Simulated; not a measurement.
Values are calculated unless marked as measured or tabulated.
Hg+, configuration [Xe] 4f14 5d10 7s1 (not the ground configuration).

Code: a radial shooting solver on a logarithmic mesh with Libxc functionals. Model: Dirac Kohn-Sham, BLYP, spin-unpolarised, spherical densities, finite nucleus; Fermi nuclear charge, rms radius 5.4648 fm.

Energy parts (hartree):
total: -19657.5697
kinetic: 22662.1668
electron-nucleus: -49538.5166
Hartree: 7593.0566
exchange-correlation: -374.2765

Orbitals (lengths in bohr, moments of r in powers of bohr; r(max) is where P^2 peaks; r(90%) holds 90 % of the orbital's charge):
| orbital | occ. | eigenvalue (hartree) | <r> | r(max) | r(90%) | <1/r> | small-component weight |
|---|---|---|---|---|---|---|---|
| 1s1/2 | 2 | -3050.854 | 0.01659 | 0.01022 | 0.0304 | 97.50 | 9.25e-02 |
| 2s1/2 | 2 | -540.7300 | 0.06926 | 0.05937 | 0.109 | 24.02 | 2.13e-02 |
| 2p1/2 | 2 | -519.0175 | 0.05692 | 0.04361 | 0.0950 | 23.99 | 2.14e-02 |
| 2p3/2 | 4 | -447.4248 | 0.06559 | 0.05110 | 0.107 | 19.41 | 1.89e-02 |
| 3s1/2 | 2 | -128.6865 | 0.1801 | 0.1670 | 0.265 | 8.814 | 7.11e-03 |
| 3p1/2 | 2 | -118.8634 | 0.1704 | 0.1558 | 0.257 | 8.730 | 7.06e-03 |
| 3p3/2 | 4 | -103.0068 | 0.1863 | 0.1710 | 0.279 | 7.537 | 6.36e-03 |
| 3d3/2 | 4 | -86.67045 | 0.1621 | 0.1330 | 0.252 | 7.436 | 6.24e-03 |
| 3d5/2 | 6 | -83.27234 | 0.1670 | 0.1372 | 0.258 | 7.166 | 6.05e-03 |
| 4s1/2 | 2 | -28.68108 | 0.3992 | 0.3762 | 0.573 | 3.734 | 2.42e-03 |
| 4p1/2 | 2 | -24.46236 | 0.4011 | 0.3741 | 0.583 | 3.626 | 2.33e-03 |
| 4p3/2 | 4 | -20.63217 | 0.4353 | 0.4052 | 0.631 | 3.212 | 2.06e-03 |
| 4d3/2 | 4 | -13.72004 | 0.4425 | 0.3976 | 0.660 | 3.011 | 1.86e-03 |
| 4d5/2 | 6 | -13.00599 | 0.4537 | 0.4071 | 0.676 | 2.916 | 1.79e-03 |
| 4f5/2 | 6 | -4.11059 | 0.4793 | 0.3642 | 0.767 | 2.553 | 1.42e-03 |
| 4f7/2 | 8 | -3.95649 | 0.4861 | 0.3687 | 0.778 | 2.516 | 1.39e-03 |
| 5s1/2 | 2 | -4.84417 | 0.9024 | 0.8284 | 1.29 | 1.524 | 6.23e-04 |
| 5p1/2 | 2 | -3.45074 | 0.9717 | 0.8730 | 1.41 | 1.398 | 5.37e-04 |
| 5p3/2 | 4 | -2.77778 | 1.068 | 0.9524 | 1.55 | 1.245 | 4.52e-04 |
| 5d3/2 | 4 | -0.90793 | 1.419 | 1.141 | 2.18 | 0.9280 | 2.60e-04 |
| 5d5/2 | 6 | -0.83763 | 1.475 | 1.178 | 2.27 | 0.8905 | 2.41e-04 |
| 6s1/2 | 0 | -0.68167 | 2.412 | 2.098 | 3.50 | 0.5287 | 8.92e-05 |
| 6p1/2 | 0 | -0.42457 | 2.967 | 2.502 | 4.42 | 0.4262 | 5.75e-05 |
| 6p3/2 | 0 | -0.36861 | 3.303 | 2.782 | 4.93 | 0.3803 | 4.67e-05 |
| 7s1/2 | 1 | -0.20094 | 5.957 | 5.500 | 8.38 | 0.2098 | 1.68e-05 |

The highest occupied level is 7s1/2 at -5.468 eV. The configuration is held as typed, so some empty levels lie below it. The electron density at the nucleus is 2.325e+06 e/bohr^3.

Run time: the run behind this took 0.25 s of wall time on one thread (processor not recorded).
